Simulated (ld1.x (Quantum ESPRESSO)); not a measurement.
# astatine: TM semilocal pseudisation with PBE, scalar-relativistic reference atom.

| Property | Result |
| --- | --- |
| Element | At (Z = 85) |
| Generator | ld1.x (Quantum ESPRESSO) 7.5 |
| Type | norm-conserving Troullier–Martins (semilocal form) |
| Functional | PBE |
| Relativity | scalar-relativistic |
| Frozen core | [Xe] 4f14 |
| Valence charge | 17 |
| Reference configuration | 5d10 6s2 6p5 |
| Partial waves | 6s (bound): rc 1.60 bohr; 6p (bound): rc 2.30 bohr; 5d (bound): rc 1.10 bohr |
| Local potential | the d channel |
| Core correction | a·sin(br)/r model core inside 0.72 bohr |

* Cutoffs needed: 110 Ry and 160 Ry (the cutoffs (Ry, on a coarse ladder) from which the occupation-weighted sum of valence levels, in a spherical-Bessel basis at the reference potential, stays within 10 and 1 mRy of its value at 400 Ry)
* Ghost test: no extra level below or beside the all-electron valence levels (s, p, d tested); the semilocal form is local in each channel, so this says nothing of the separable form that plane-wave codes build from it (spherical-Bessel basis up to 400 Ry, 20 bohr box)
* Largest excitation error: -225 meV (all-electron minus pseudo) for 5d9 6s2 6p6, out of 7 test configurations

The calculation behind this needed 1.6 s of wall time on one thread (processor not recorded).
